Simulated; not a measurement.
`[F][SnH2][C](F)(F)F` and `[F][GeH2][C](F)(F)F` differ in one atom or group.

PBE0-D4/def2-TZVP geometries, multiplicity 1.

Elements past krypton have def2 core potentials. Scalar relativity is left out up to krypton.

| property | `[F][SnH2][C](F)(F)F` |
| --- | --- |
| HOMO–LUMO gap (ωB97M-V/def2-TZVPP) / eV | 11.87 |
| LUMO energy (ωB97M-V/def2-TZVPP) / eV | 0.49 |
| HOMO energy (PBE/def2-TZVPP) / eV | -7.65 |
| HOMO energy (ωB97M-V/def2-TZVPP) / eV | -11.37 |
| HOMO–LUMO gap (PBE/def2-TZVPP) / eV | 5.76 |
| LUMO energy (PBE0/def2-TZVPP) / eV | -1.09 |

**Question.** Give the same properties after the change, and the shifts. (An estimate is asked.)

**Answer.** Computed: 
```tsv
property	`[F][GeH2][C](F)(F)F`	shift
HOMO–LUMO gap (ωB97M-V/def2-TZVPP) / eV	13.18	1.31
LUMO energy (ωB97M-V/def2-TZVPP) / eV	1.37	0.88
HOMO energy (PBE/def2-TZVPP) / eV	-7.97	-0.32
HOMO energy (ωB97M-V/def2-TZVPP) / eV	-11.81	-0.44
HOMO–LUMO gap (PBE/def2-TZVPP) / eV	6.55	0.79
LUMO energy (PBE0/def2-TZVPP) / eV	-0.53	0.56
```

With PBE0 the HOMO falls by 0.40 eV and the LUMO rises by 0.56 eV, so the gap widens by about 0.96 eV. PBE moves the HOMO by -0.32 eV and ωB97M-V by -0.44 eV.

Positive LUMOs are unbound, so they and the gaps depend on the basis.

Wall-clock times of runs on species here (8 atoms): PBE0-D4/def2-TZVPP single point (2 runs), 2.8 to 3.8 s each on 2 to 4 threads; PBE0-D4/def2-TZVP vibrational analysis (2 runs), 55 s to 2.3 min each on 2 to 4 threads, plus one NVIDIA H100 GPU for one of the runs. They ran on AMD EPYC 7R13 or Arm Neoverse V1. The hosts and some GPUs were shared, and the program was a development build.
